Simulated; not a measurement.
Np+, configuration [Rn] 5f4.25 6d1 7s0.75 (fractional occupations, a model configuration).

All-electron calculation, Dirac Kohn-Sham, PBE, spin-unpolarised, spherical densities, point nucleus; open shells are shared between the two j in proportion to 2j + 1. Program: a radial shooting solver on a logarithmic mesh with Libxc functionals.

Energy parts (eV):
part                       energy
total                  -785842.22
kinetic                 970454.34
electron-nucleus      -2035038.81
Hartree                 292029.73
exchange-correlation    -13287.47

Orbitals (lengths in bohr, moments of r in powers of bohr; <r^-3> diverges for s and p1/2; r(max) is where P^2 peaks):
| orbital | occ. | eigenvalue (eV) | <r> | <r^-3> | r(max) | <1/r> | small-component weight |
|---|---|---|---|---|---|---|---|
| 1s1/2 | 2 | -118943.9 | 0.01342 | - | 0.007950 | 125.5 | 1.31e-01 |
| 2s1/2 | 2 | -22308.62 | 0.05555 | - | 0.04771 | 31.79 | 3.09e-02 |
| 2p1/2 | 2 | -21512.14 | 0.04493 | - | 0.03396 | 31.66 | 3.10e-02 |
| 2p3/2 | 4 | -17469.96 | 0.05531 | 36750 | 0.04303 | 23.07 | 2.61e-02 |
| 3s1/2 | 2 | -5655.285 | 0.1447 | - | 0.1348 | 11.54 | 1.06e-02 |
| 3p1/2 | 2 | -5294.702 | 0.1359 | - | 0.1247 | 11.43 | 1.06e-02 |
| 3p3/2 | 4 | -4360.592 | 0.1546 | 9158 | 0.1427 | 9.158 | 9.13e-03 |
| 3d3/2 | 4 | -3794.894 | 0.1332 | 1631 | 0.1097 | 9.062 | 9.02e-03 |
| 3d5/2 | 6 | -3606.655 | 0.1387 | 1248 | 0.1144 | 8.610 | 8.66e-03 |
| 4s1/2 | 2 | -1454.658 | 0.3143 | - | 0.2998 | 4.945 | 3.87e-03 |
| 4p1/2 | 2 | -1291.939 | 0.3126 | - | 0.2957 | 4.829 | 3.77e-03 |
| 4p3/2 | 4 | -1047.080 | 0.3493 | 2430 | 0.3305 | 4.049 | 3.21e-03 |
| 4d3/2 | 4 | -789.5459 | 0.3456 | 406.9 | 0.3181 | 3.870 | 3.00e-03 |
| 4d5/2 | 6 | -744.6970 | 0.3566 | 302.7 | 0.3281 | 3.711 | 2.86e-03 |
| 4f5/2 | 6 | -406.1108 | 0.3448 | 75.19 | 0.2784 | 3.449 | 2.52e-03 |
| 4f7/2 | 8 | -394.3140 | 0.3502 | 70.27 | 0.2827 | 3.389 | 2.47e-03 |
| 5s1/2 | 2 | -329.0976 | 0.6534 | - | 0.6215 | 2.200 | 1.26e-03 |
| 5p1/2 | 2 | -265.5236 | 0.6791 | - | 0.6391 | 2.086 | 1.16e-03 |
| 5p3/2 | 4 | -206.8414 | 0.7583 | 580.0 | 0.7110 | 1.796 | 9.66e-04 |
| 5d3/2 | 4 | -114.0933 | 0.8471 | 80.58 | 0.7665 | 1.574 | 7.71e-04 |
| 5d5/2 | 6 | -105.3735 | 0.8751 | 59.07 | 0.7900 | 1.514 | 7.28e-04 |
| 5f5/2 | 1.82143 | -9.7243 | 1.403 | 6.414 | 1.013 | 0.9638 | 3.22e-04 |
| 5f7/2 | 2.42857 | -8.7780 | 1.452 | 5.784 | 1.034 | 0.9348 | 3.05e-04 |
| 6s1/2 | 2 | -54.7980 | 1.443 | - | 1.322 | 0.9247 | 3.04e-04 |
| 6p1/2 | 2 | -36.4442 | 1.616 | - | 1.443 | 0.8164 | 2.41e-04 |
| 6p3/2 | 4 | -26.9788 | 1.860 | 88.92 | 1.641 | 0.6935 | 1.82e-04 |
| 6d3/2 | 0.4 | -7.7971 | 2.898 | 5.592 | 2.273 | 0.4418 | 7.22e-05 |
| 6d5/2 | 0.6 | -7.2146 | 3.055 | 3.858 | 2.388 | 0.4179 | 6.44e-05 |
| 7s1/2 | 0.75 | -9.1496 | 3.754 | - | 3.306 | 0.3347 | 4.39e-05 |
| 7p1/2 | 0 | -5.9164 | 4.635 | - | 4.034 | 0.2683 | 2.79e-05 |
| 7p3/2 | 0 | -4.9933 | 5.251 | 9.004 | 4.627 | 0.2354 | 2.22e-05 |

The highest occupied level is 6d5/2 at -7.215 eV. Summed over all electrons, <r^2> = 77.27 bohr^2, which gives a Langevin (diamagnetic) susceptibility term of -61.2 x 10^-6 cm^3/mol. The density falls to 0.001 e/bohr^3 at r = 4.67 bohr.

The calculation behind this took 0.29 s (wall time) on one thread (processor not recorded).
